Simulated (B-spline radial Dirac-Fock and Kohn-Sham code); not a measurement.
How the binding energies of Cf⁴⁷⁺ add up

System: californium as Cf⁴⁷⁺, [Kr] 4d10 4f5; nuclear rms radius 5.8435 fm (A = 251).

Model: ΔSCF Dirac-Fock with Breit, self-energy and vacuum polarisation, finite nucleus, configuration average. Program: an atomic code on a B-spline grid. Correlation energy is missing from these numbers. Energies are counted from the vacuum level.

All terms are in eV, carry their sign (relaxation lowers the binding energy) and add up to the binding energy; ⟨r⟩ is the mean radius of the orbital in the initial state.

| subshell | −ε (Koopmans) | relaxation | Gaunt | retardation | self-energy | vacuum polarisation | binding energy | ⟨r⟩ (bohr) |
| --- | --- | --- | --- | --- | --- | --- | --- | --- |
| K | 138085.5 | -82.43 | -665.10 | 64.77 | -443.89 | 122.13 | 137081.0 | 0.012 |
| L1 | 28325.7 | -38.73 | -85.24 | 6.91 | -76.02 | 20.40 | 28153.1 | 0.051 |
| L2 | 27423.5 | -44.90 | -142.02 | 12.91 | -9.30 | 3.05 | 27243.3 | 0.041 |
| L3 | 22150.4 | -37.65 | -87.42 | 21.50 | -7.17 | -0.56 | 22039.1 | 0.052 |
| M1 | 8904.1 | -13.95 | -18.49 | 1.60 | -18.11 | 4.89 | 8860.0 | 0.133 |
| M2 | 8495.5 | -15.39 | -29.87 | 2.23 | -2.76 | 0.82 | 8450.6 | 0.124 |
| M3 | 7234.2 | -12.47 | -18.24 | 4.62 | -2.05 | -0.17 | 7206.0 | 0.144 |
| M4 | 6607.0 | -15.46 | -13.62 | 1.35 | 0.99 | -0.19 | 6580.1 | 0.123 |
| M5 | 6362.3 | -14.46 | -9.89 | 1.47 | 0.39 | -0.18 | 6339.6 | 0.129 |
| N1 | 3741.6 | -2.69 | -5.62 | 0.56 | -5.47 | 1.48 | 3729.9 | 0.278 |
| N2 | 3552.5 | -2.90 | -8.76 | 0.71 | -0.81 | 0.26 | 3541.0 | 0.274 |
| N3 | 3170.7 | -2.18 | -5.24 | 1.44 | -0.62 | -0.05 | 3164.1 | 0.304 |
| N4 | 2874.4 | -2.50 | -3.66 | 0.43 | 0.27 | -0.06 | 2868.9 | 0.294 |
| N5 | 2802.0 | -2.25 | -2.61 | 0.48 | 0.10 | -0.05 | 2797.7 | 0.303 |
| N6,7 | 2442.6 | -2.83 | -0.81 | 0.14 | 0.22 | -0.04 | 2439.2 | 0.280 |

For the deepest level, K (1s), the Breit terms make up -0.438 % of the binding energy, QED -0.235 % and orbital relaxation -0.060 %.

Going to the tabulated ground configuration of the next ion removes an electron from N6,7 (4f), computed at 2439.2 eV. NIST lists 2410 ± 120 eV as the ionisation energy of this species (theoretical), -29.23 eV from the computed value, within the stated uncertainty.
